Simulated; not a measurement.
Isolated molecules relaxed with PBE0-D4/def2-TZVP; ΔE leaves out vibrations. CCSD(T)/CBS is the MP2 limit (def2-TZVPP, def2-QZVPP) plus CCSD(T) − MP2 in def2-TZVPP, frozen cores. Functionals use def2-TZVPP. B3LYP here is the variant with VWN-RPA as its local correlation; programs differ in this. Scalar relativity is left out up to krypton. One conformer a species, not always the lowest.

`O[CH2][Zn][SH]` + `CNBO` → `O[CH2][ZnH]` + `OBNCS`  (redistribution)

```json
{"level": "PBE-D4", "ΔE (kJ/mol)": "145.3", "difference from CCSD(T)/CBS": "-12.9"}
{"level": "r2SCAN-D4", "ΔE (kJ/mol)": "154.5", "difference from CCSD(T)/CBS": "-3.7"}
{"level": "B3LYP-D4", "ΔE (kJ/mol)": "149.5", "difference from CCSD(T)/CBS": "-8.7"}
{"level": "ωB97X-V", "ΔE (kJ/mol)": "150.0", "difference from CCSD(T)/CBS": "-8.2"}
{"level": "ωB97M-V", "ΔE (kJ/mol)": "150.1", "difference from CCSD(T)/CBS": "-8.1"}
{"level": "B2PLYP", "ΔE (kJ/mol)": "157.4", "difference from CCSD(T)/CBS": "-0.8"}
{"level": "PBE", "ΔE (kJ/mol)": "150.9", "difference from CCSD(T)/CBS": "-7.3"}
{"level": "PBE0", "ΔE (kJ/mol)": "156.3", "difference from CCSD(T)/CBS": "-1.9"}
{"level": "B3LYP", "ΔE (kJ/mol)": "158.6", "difference from CCSD(T)/CBS": "0.4"}
{"level": "HF/def2-TZVPP", "ΔE (kJ/mol)": "173.2", "difference from CCSD(T)/CBS": "15.0"}
{"level": "SCS-MP2/def2-TZVPP", "ΔE (kJ/mol)": "154.3", "difference from CCSD(T)/CBS": "-3.9"}
{"level": "CCSD/def2-TZVPP", "ΔE (kJ/mol)": "155.4", "difference from CCSD(T)/CBS": "-2.8"}
{"level": "CCSD(T)/def2-TZVPP", "ΔE (kJ/mol)": "151.4", "difference from CCSD(T)/CBS": "-6.8"}
{"level": "SCS-MP2/def2-QZVPP", "ΔE (kJ/mol)": "158.5", "difference from CCSD(T)/CBS": "0.3"}
{"level": "HF/CBS(def2)", "ΔE (kJ/mol)": "174.9", "difference from CCSD(T)/CBS": "16.7"}
{"level": "MP2/CBS(def2)", "ΔE (kJ/mol)": "161.3", "difference from CCSD(T)/CBS": "3.1"}
{"level": "CCSD(T)/CBS", "ΔE (kJ/mol)": "158.2", "difference from CCSD(T)/CBS": "0"}
```

Largest T1 diagnostic among the species: 0.014.

The D4 term adds −9.1 kJ/mol with B3LYP and −4.7 kJ/mol with PBE0; it sums over pairs of atoms, weighted by their polarisabilities, and B3LYP, whose exchange is more repulsive, gets the larger term. In def2-TZVPP, CCSD(T) changes the Hartree–Fock value by −21.8 kJ/mol (the triples alone add −4.0 kJ/mol) and MP2 by −18.7 kJ/mol.

Wall times of runs on species here (7 to 11 atoms): PBE-D4/def2-TZVPP single point (4 runs), 1.1 to 2.6 s each; B3LYP-D4/def2-TZVPP single point (4 runs), 1.5 to 4.4 s each; wB97X-V/def2-TZVPP single point (4 runs), 2.9 to 8.5 s each; wB97M-V/def2-TZVPP single point (4 runs), 3.6 to 13 s each; PBE0-D4/def2-TZVP relaxation (4 runs), 7.5 to 44 s each; CCSD(T)/def2-TZVPP single point (2 runs), 25 s to 1.8 min each. They ran on 2 to 4 threads of various AMD EPYC and Arm Neoverse processors. The hosts were shared with other jobs. The program was a development build.
